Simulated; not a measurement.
# Reading a saddle point

A first-order saddle point of C₂H₆OSi, closed shell, PBE0-D4/def2-TZVP, with one imaginary mode of 2136i cm⁻¹:

```
10
angstrom
H -0.9162 0.8853 -1.5895
C 0.2376 -0.0354 -1.4838
C -0.3105 0.2933 -0.2222
Si 0.0779 -0.4075 1.5010
O -1.1671 1.2336 -0.3766
H 0.6416 -1.0164 -1.7130
H 0.8374 0.7872 -1.8807
H 1.2012 0.3972 2.0433
H -1.1027 -0.3185 2.3919
H 0.5006 -1.8188 1.3296
```

Basis: def2-TZVPP and def2-QZVPP; cores frozen in the correlated methods. Extrapolation: Hartree–Fock as exp(−7.88 √X), correlation as X^−2.97.

**Question.** Which contacts change along the imaginary mode, and what lies on either side? (A judgement: the text doesn't fix the answer.)

**Answer.** Computed: The step is C₂H₆OSi (CC(=O)[SiH3]) → C₂H₆OSi (C=C(O)[SiH3]). Shortening one way: H1–O5; lengthening the same way: H1–C2.
```
 pair  one side (Å)  saddle (Å)  other side (Å)
H1–O5          2.53        1.29            0.96
H1–C2          1.09        1.48            2.44
```

**Question.** Which side is lower, and how far does the saddle lie above each? (Judge from chemistry; the value comes from the calculation.)

**Answer.** The calculation gives: The side with H1–C2 short is lower by 21.3 kJ/mol; the saddle lies 275.2 kJ/mol above it and 254.0 kJ/mol above the other (CCSD(T) at an estimated basis limit (MP2 extrapolated from triple and quadruple zeta, plus CCSD(T) − MP2 in triple zeta); electronic energies).

The T1 diagnostic stays at or below 0.020.

For scale, one of the runs: CCSD(T)/def2-TZVPP, 219 basis functions, launched by `dft run in.yaml --threads 4 --pin off --events-out ev --progress --plain --max-ram 9574MiB`. The run took 42 s on 4 CPU threads of an Arm Neoverse V2 (shared host), with 3.4 GiB of host memory at its peak.
